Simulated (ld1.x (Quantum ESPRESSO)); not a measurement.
nitrogen (N): PAW pseudisation with LDA (PZ), non-relativistic reference atom.

```
Element                 : N (Z = 7)
Generator               : ld1.x (Quantum ESPRESSO) 7.5
Type                    : PAW
Functional              : LDA (PZ)
Relativity              : non-relativistic
Frozen core             : [He]
Valence charge          : 5
Reference configuration : 2s2 2p3
Partial waves           : 2s (bound): rcut 0.70, rcutus 0.75 bohr; 2s channel at 0.05 Ry: rcut 0.70, rcutus 0.75 bohr; 2p (bound): rcut 1.30, rcutus 1.45 bohr; 2p channel at 1.6 Ry: rcut 1.30, rcutus 1.45 bohr
Local potential         : all-electron potential smoothed inside 0.60 bohr (lloc = -1)
Core correction         : Bessel-smoothed model core inside 0.40 bohr
Augmentation charge     : BESSEL, radius 0.75 bohr
```

All-electron outer shells of the reference configuration (LDA (PZ), non-relativistic, ld1.x):

```
shell  level (eV)  outermost node (bohr)  outermost maximum (bohr)
   2s      -18.40                   0.32                      1.02
   2p       -7.25                      –                      0.97
```

Q: Estimate the cutoffs (Ry, on a coarse ladder) from which the occupation-weighted sum of valence levels, in a spherical-Bessel basis at the reference potential, stays within 10 and 1 mRy of its value at 400 Ry.

A: 50 Ry and 110 Ry.

Q: What does a ghost test show?

A: Ghost state, extra bound levels that the all-electron valence spectrum of the same l lacks: s at -45.0 eV. A true bound ghost makes a file unfit for plane-wave use.

Q: Is the overlap operator S = 1 + Σ q|β⟩⟨β| positive definite (Bessel basis up to 400 Ry)?

A: Yes: its lowest eigenvalue is 0.66 (s channel).

Q: Which valence shell sets the plane-wave cutoff?

A: 2s: its level needs 100 Ry to come within 1 mRy, against 35 Ry for 2p.

Its largest configuration-test error is -14 meV (2s2 2p2). Test run stopped at test 3 of 9 (negative rho), 1 before it not solved. Not counted: 2s2 2p1 (solver errors, printed error -85.7 eV).

Run time: the calculation behind this took 0.7 s of wall time on one thread (processor not recorded).
